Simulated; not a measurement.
## Molecular dynamics of Si$_{41}$H$_{16}$Cl$_{2}$

input.yaml

```yaml
accuracy: low
crystal:
  lattice:
    - [7.67918, 0.0, 0.0]
    - [0.0, 15.358359, 0.0]
    - [0.0, 0.0, 20.2555]
  atoms:
    - { symbol: H, position: [0.409392, 0.0, 0.0493693] }
    - { symbol: H, position: [0.090608, 0.0, 0.0493693] }
    - { symbol: H, position: [0.909392, 0.0, 0.0493693] }
    - { symbol: H, position: [0.590608, 0.0, 0.0493693] }
    - { symbol: H, position: [0.409392, 0.25, 0.0493693] }
    - { symbol: H, position: [0.090608, 0.25, 0.0493693] }
    - { symbol: H, position: [0.909392, 0.25, 0.0493693] }
    - { symbol: H, position: [0.590608, 0.25, 0.0493693] }
    - { symbol: H, position: [0.409392, 0.5, 0.0493693] }
    - { symbol: H, position: [0.090608, 0.5, 0.0493693] }
    - { symbol: H, position: [0.909392, 0.5, 0.0493693] }
    - { symbol: H, position: [0.590608, 0.5, 0.0493693] }
    - { symbol: H, position: [0.409392, 0.75, 0.0493693] }
    - { symbol: H, position: [0.090608, 0.75, 0.0493693] }
    - { symbol: H, position: [0.909392, 0.75, 0.0493693] }
    - { symbol: H, position: [0.590608, 0.75, 0.0493693] }
    - { symbol: Si, position: [0.25, 0.0, 0.0920984] }
    - { symbol: Si, position: [0.75, 0.0, 0.0920984] }
    - { symbol: Si, position: [0.25, 0.25, 0.0920984] }
    - { symbol: Si, position: [0.75, 0.25, 0.0920984] }
    - { symbol: Si, position: [0.25, 0.5, 0.0920984] }
    - { symbol: Si, position: [0.75, 0.5, 0.0920984] }
    - { symbol: Si, position: [0.25, 0.75, 0.0920984] }
    - { symbol: Si, position: [0.75, 0.75, 0.0920984] }
    - { symbol: Si, position: [0.25, 0.125, 0.1591173] }
    - { symbol: Si, position: [0.75, 0.125, 0.1591173] }
    - { symbol: Si, position: [0.25, 0.375, 0.1591173] }
    - { symbol: Si, position: [0.75, 0.375, 0.1591173] }
    - { symbol: Si, position: [0.25, 0.625, 0.1591173] }
    - { symbol: Si, position: [0.75, 0.625, 0.1591173] }
    - { symbol: Si, position: [0.25, 0.875, 0.1591173] }
    - { symbol: Si, position: [0.75, 0.875, 0.1591173] }
    - { symbol: Si, position: [0.0, 0.125, 0.2261361] }
    - { symbol: Si, position: [0.5, 0.125, 0.2261361] }
    - { symbol: Si, position: [0.0, 0.375, 0.2261361] }
    - { symbol: Si, position: [0.5, 0.375, 0.2261361] }
    - { symbol: Si, position: [0.0, 0.625, 0.2261361] }
    - { symbol: Si, position: [0.5, 0.625, 0.2261361] }
    - { symbol: Si, position: [0.0, 0.875, 0.2261361] }
    - { symbol: Si, position: [0.5, 0.875, 0.2261361] }
    - { symbol: Si, position: [0.0, 0.0, 0.2931549] }
    - { symbol: Si, position: [0.5, 0.0, 0.2931549] }
    - { symbol: Si, position: [0.0, 0.25, 0.2931549] }
    - { symbol: Si, position: [0.5, 0.25, 0.2931549] }
    - { symbol: Si, position: [0.0, 0.5, 0.2931549] }
    - { symbol: Si, position: [0.5, 0.5, 0.2931549] }
    - { symbol: Si, position: [0.0, 0.75, 0.2931549] }
    - { symbol: Si, position: [0.5, 0.75, 0.2931549] }
    - { symbol: Si, position: [0.25, 0.0484534, 0.358199] }
    - { symbol: Si, position: [0.75, 0.0484534, 0.358199] }
    - { symbol: Si, position: [0.25, 0.2015466, 0.3404261] }
    - { symbol: Si, position: [0.75, 0.2015466, 0.3404261] }
    - { symbol: Si, position: [0.25, 0.5484534, 0.358199] }
    - { symbol: Si, position: [0.75, 0.5484534, 0.358199] }
    - { symbol: Si, position: [0.25, 0.7015466, 0.3404261] }
    - { symbol: Si, position: [0.75, 0.7015466, 0.3404261] }
    - { symbol: Si, position: [0.5849043, 0.3084922, 0.4952152] }
    - { symbol: Cl, position: [0.4301481, 0.2326552, 0.5568281] }
    - { symbol: Cl, position: [0.7396605, 0.3843292, 0.5568281] }
basis:
  ecutwfc: 420.0
kpoints:
  mp_grid: { grid: [2, 1, 1] }
hamiltonian:
  xc: pbe
  pseudopotentials: { kind: paw, paw: { folder: soft_1 } }
scf:
  occupations: { method: fermi_dirac, width: 0.02 }
  lower_state_search: "off"
md:
  timestep: 0.5
  n_steps: 370
  ensemble: nve
  initial_velocities: zero
  seed: 579837
  initial_site_velocities:
    - { site: 56, velocity: [0.028381, 0.0, -0.033823] }
    - { site: 57, velocity: [0.028381, 0.0, -0.033823] }
    - { site: 58, velocity: [0.028381, 0.0, -0.033823] }
  constraints:
    - { sites: [0, 1, 2, 3, 4, 5, 6, 7, 8, 9, 10, 11, 12, 13, 14, 15, 16, 17, 18, 19, 20, 21, 22, 23] }
```

Launched with:

```bash
$ dft run input.yaml --threads 4 --pin off --max-ram 10240MiB --backend cpu --events-out ev --progress --plain --runs-dir out
```

It starts from an unrelaxed structure (largest force component 1.06 eV/Å).

Output, in part (step lines):

```
md step     0: t =     0.00 fs  T =  2210.4 K  F+E_penalty+E_count = -28466.33314296 eV  E_kin = 9.999910 eV  conserved = -28456.33323281 eV  (14 SCF iters)
md step     1: t =     0.50 fs  T =  2211.5 K  F+E_penalty+E_count = -28466.33825522 eV  E_kin = 10.005022 eV  conserved = -28456.33323302 eV  (6 SCF iters)
md step     2: t =     1.00 fs  T =  2213.0 K  F+E_penalty+E_count = -28466.34500569 eV  E_kin = 10.011772 eV  conserved = -28456.33323341 eV  (7 SCF iters)
md step     3: t =     1.50 fs  T =  2214.8 K  F+E_penalty+E_count = -28466.35338659 eV  E_kin = 10.020153 eV  conserved = -28456.33323391 eV  (7 SCF iters)
md step     4: t =     2.00 fs  T =  2217.0 K  F+E_penalty+E_count = -28466.36338310 eV  E_kin = 10.030148 eV  conserved = -28456.33323480 eV  (7 SCF iters)
md step     5: t =     2.50 fs  T =  2219.6 K  F+E_penalty+E_count = -28466.37497339 eV  E_kin = 10.041737 eV  conserved = -28456.33323610 eV  (3 SCF iters)
md step     6: t =     3.00 fs  T =  2222.5 K  F+E_penalty+E_count = -28466.38812871 eV  E_kin = 10.054891 eV  conserved = -28456.33323791 eV  (2 SCF iters)
md step     7: t =     3.50 fs  T =  2225.8 K  F+E_penalty+E_count = -28466.40281381 eV  E_kin = 10.069573 eV  conserved = -28456.33324045 eV  (4 SCF iters)
[... lines left out ...]
```

The steps, from the saved trajectory:

```tsv
time (fs)	T (K)	potential energy less start (eV)	conserved less start (meV/atom)
0	2210	0.000	0.00
6	2247	-0.164	0.00
12	2319	-0.494	0.00
18	2399	-0.853	0.00
24	2460	-1.129	0.00
30	2488	-1.256	0.00
36	2471	-1.180	0.00
42	2395	-0.836	0.00
48	2274	-0.287	0.00
54	2191	0.087	0.00
60	2193	0.079	0.00
66	2273	-0.283	0.00
72	2411	-0.907	0.00
78	2514	-1.372	-0.01
84	2498	-1.301	-0.01
90	2367	-0.707	-0.01
96	2176	0.153	0.00
102	1980	1.040	0.00
108	1807	1.826	0.00
114	1702	2.302	0.00
120	1673	2.432	-0.01
126	1614	2.698	-0.01
132	1490	3.257	0.00
138	1365	3.825	0.00
144	1262	4.291	0.00
150	1162	4.744	0.00
156	1051	5.247	0.00
162	948	5.709	0.00
168	885	5.996	0.00
174	863	6.094	0.00
180	885	5.998	0.00
```

All steps were run. The conserved energy stayed within 0.0084 meV per atom of its start (net change -0.0034 meV per atom), so the integration is sound. A run of 0.18 ps of so small a system gives no equilibrium averages. Limits of this set-up: coarse k mesh, slab without dipole correction, no dispersion correction for a molecule that may bind weakly, a typed lattice constant that wasn't relaxed here, low accuracy level.

Mean squared displacements from the first frame to the last: H 0.00 Å², Si 0.79 Å², Cl 41.07 Å².

Last frame:

```xyz
59
Lattice="7.6792 0.0000 0.0000 0.0000 15.3584 0.0000 0.0000 0.0000 20.2555" Properties=species:S:1:pos:R:3
H 3.144 0.000 1.000
H 0.696 0.000 1.000
H 6.983 0.000 1.000
H 4.535 0.000 1.000
H 3.144 3.840 1.000
H 0.696 3.840 1.000
H 6.983 3.840 1.000
H 4.535 3.840 1.000
H 3.144 7.679 1.000
H 0.696 7.679 1.000
H 6.983 7.679 1.000
H 4.535 7.679 1.000
H 3.144 11.519 1.000
H 0.696 11.519 1.000
H 6.983 11.519 1.000
H 4.535 11.519 1.000
Si 1.920 0.000 1.865
Si 5.759 0.000 1.865
Si 1.920 3.840 1.865
Si 5.759 3.840 1.865
Si 1.920 7.679 1.865
Si 5.759 7.679 1.865
Si 1.920 11.519 1.865
Si 5.759 11.519 1.865
Si 1.958 1.953 3.218
Si 5.717 1.931 3.166
Si 2.091 5.735 3.234
Si 5.814 5.761 3.036
Si 2.030 9.614 3.197
Si 5.578 9.623 3.176
Si 1.933 13.488 3.235
Si 5.796 13.469 3.266
Si -0.003 1.235 4.152
Si 3.865 1.547 4.474
Si 0.066 5.362 4.148
Si 4.101 5.681 4.427
Si -0.015 10.154 4.167
Si 3.785 9.641 4.640
Si 0.037 13.465 4.594
Si 3.871 13.370 4.553
Si 0.043 -0.097 6.027
Si 3.797 -0.115 6.023
Si 0.117 3.250 5.289
Si 4.331 3.474 5.731
Si 0.522 8.384 5.882
Si 3.966 7.733 5.886
Si 0.087 11.625 5.916
Si 3.995 11.622 5.930
Si 1.895 0.273 7.404
Si 5.805 0.348 7.309
Si 2.069 2.454 6.425
Si 6.075 2.728 7.002
Si 2.266 8.223 7.726
Si 5.543 8.154 7.621
Si 2.081 10.526 6.719
Si 5.939 10.242 6.270
Si 6.821 6.818 6.026
Cl 7.773 3.915 8.168
Cl 11.330 5.336 6.794
```

Run time: 50 min on 4 threads of Arm Neoverse V1 (shared host), peak memory 4.3 GiB.
